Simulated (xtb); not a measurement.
HMoO3, charge -1, singlet, geometry from GFN2-xTB of the parent state (such geometries of metal compounds can be far from the true shape) (the multiplicity is a formal guess).

Here is a job for xtb.
```
$ xtb mol.xyz --gfn 1 --chrg -1 --uhf 0 --json

# file mol.xyz
5

Mo     0.02084775    -0.02422155     0.01920001
O      1.54068626    -0.42440763    -0.43828039
O     -0.52122195    -0.76003726     1.37716982
O     -0.94358242     1.09628299    -0.86900499
H     -1.48266043     1.72260035    -1.36547617
```

Task: What does this run give for the partial charges in atom order, total energy, HOMO-LUMO gap?

Result: 
```
Item                                                                     Value
-----------------------------  -----------------------------------------------
partial charges in atom order  Mo1 0.95, O2 -0.76, O3 -0.76, O4 -0.72, H5 0.30
total energy                                                       -17.0323 Eh
HOMO-LUMO gap                                                          2.31 eV
```
